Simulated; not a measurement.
Yb, configuration [Kr] 4d10 4f14 5s1.5 5p6 6s2 5f0.5 (fractional occupations, a model configuration). Calculated with a radial shooting solver on a logarithmic mesh with Libxc functionals: scalar-relativistic Kohn-Sham, LDA (Slater exchange, VWN5 correlation), spin-polarised, spherical densities, finite nucleus; open shells are filled with parallel spins first (spin-orbit coupling, left out, can overturn this in heavy ions); Fermi nuclear charge, rms radius 5.3108 fm.

Local quantities along the radius. ELF = 1/(1 + alpha^2) is the electron localisation function; alpha = (tau - tau_W)/tau_unif compares the Pauli kinetic energy density with that of the uniform gas (summed over spins). tau is taken from the large components.

```
   r/bohr * ELF (the largest magnitude, 0.999, reaches the edge; | marks zero)
 0.002163 |                                                      *
   0.0026 |                                                      *
 0.003125 |                                                      *
 0.003757 |                                                      *
 0.004516 |                                                      *
 0.005428 |                                                      *
 0.006524 |                                                      *
 0.007842 |                                                     *
 0.009427 |                                                     *
  0.01133 |                                                    *
  0.01373 |                                                 *
   0.0165 |                                          *
  0.01984 |                               *
  0.02384 |                     *
  0.02866 |                 *
  0.03445 |                    *
  0.04141 |                             *
  0.04978 |                                     *
  0.05983 |                                        *
  0.07192 |                                    *
  0.08645 |                          *
   0.1039 |                  *
   0.1249 |                     *
   0.1501 |                                *
   0.1805 |                                       *
   0.2169 |                                    *
   0.2607 |                     *
   0.3134 |             *
   0.3767 |                        *
   0.4528 |                                     *
   0.5443 |                                      *
   0.6543 |                               *
   0.7865 |                     *
   0.9453 |                  *
    1.136 |                       *
    1.366 |                           *
    1.642 |                        *
    1.973 |              *
    2.372 |       *
    2.851 |        *
    3.427 |                         *
     4.12 |                                             *
    4.992 |                                                    *
        6 |                                                    *
    7.212 |                 *
    8.669 *
    10.42 *
    12.53 *
    15.06 *
     18.1 *
    21.75 |*
    26.15 |*
    31.43 |*
    37.78 *
    45.41 *
```

On this mesh the ELF has minima near r = 0.029, 0.10, 0.31, 0.95, 2.4 bohr, which separate the shells, and maxima near 0.060 (0.74), 0.18 (0.73), 0.54 (0.70), 1.4 (0.52), 6.0 (0.96).

The run behind this took 0.45 s of wall time on one thread of Arm Neoverse N1. The host was shared with other jobs, which can slow a run.
